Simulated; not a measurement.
The input (input.yaml):

```yaml
crystal:
  periodic: [false, false, false]
  atoms:
    - { symbol: Ge, position_ang: [0.0, 0.0, 0.0] }
    - { symbol: Cl, position_ang: [0.0, 0.0, 2.57] }
    - { symbol: O, position_ang: [1.6691, 0.0, -0.5894] }
    - { symbol: H, position_ang: [1.9855, -0.9521, -0.7061] }
    - { symbol: O, position_ang: [-0.8337, 1.4443, -0.5894] }
    - { symbol: H, position_ang: [-1.7915, 1.2136, -0.8118] }
    - { symbol: O, position_ang: [-0.8337, -1.4443, -0.5894] }
    - { symbol: H, position_ang: [-1.2883, -1.91, 0.183] }
    - { symbol: O, position_ang: [1.0856, 1.6372, 0.6527] }
    - { symbol: H, position_ang: [1.8625, 1.3234, 1.2167] }
    - { symbol: H, position_ang: [0.7768, 1.1714, 1.8227] }
basis:
  gaussian: { orbitals: def2-SVP }
hamiltonian:
  xc: pbe
relax:
  f_tol: 0.15
  max_steps: 25
  restrain:
    - { distance: [0, 8], at: 2.97, k: 30.0 }
    - { distance: [10, 1], at: 2.57, k: 30.0 }
    - { distance: [0, 1], at: 2.22, k: 30.0 }
    - { distance: [10, 8], at: 1.01, k: 30.0 }
```

Launched with:

```bash
$ dft run input.yaml --threads 4 --pin off --max-ram 5120MiB --backend cpu --events-out ev --progress --plain --runs-dir out
```

Hardware: 4 threads of Arm Neoverse V2 (shared host).

Task: Roughly how long does this run take, and how much memory?

Result: 15 s, with a peak of 0.2 GiB, for 8 ionic steps.
